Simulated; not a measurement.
Problem. Coulomb parameter of the 5f shell of the berkelium ion Bk+ in the model configuration [Rn] 5f8 6d1 7s1, as a second difference U = [E(n + 0.5) + E(n - 0.5) - 2 E(n)] / (0.5)^2 with all orbitals relaxed. "Bare": the charge of the atom changes with n. "Screened": the 6d shell takes up the change at fixed total charge, which measures U(5f,5f) + U(6d,6d) - 2 U(5f,6d). Method: Dirac Kohn-Sham, PBE, spin-unpolarised, spherical densities, finite nucleus; open shells are shared between the two j in proportion to 2j + 1; Fermi nuclear charge, rms radius 5.82 fm (estimated from 0.836 A^(1/3) + 0.57 fm); computed with a radial shooting solver on a logarithmic mesh with Libxc functionals. Estimate both.

Solution. U(bare) = 12.291 eV, U(screened by 6d) = 2.816 eV, against the Slater integral F0(5f,5f) = 20.708 eV with frozen orbitals.

Time and hardware: 5 timed runs behind this took 0.29 to 0.3 s of wall time each (median 0.29 s), on one thread (processor not recorded).
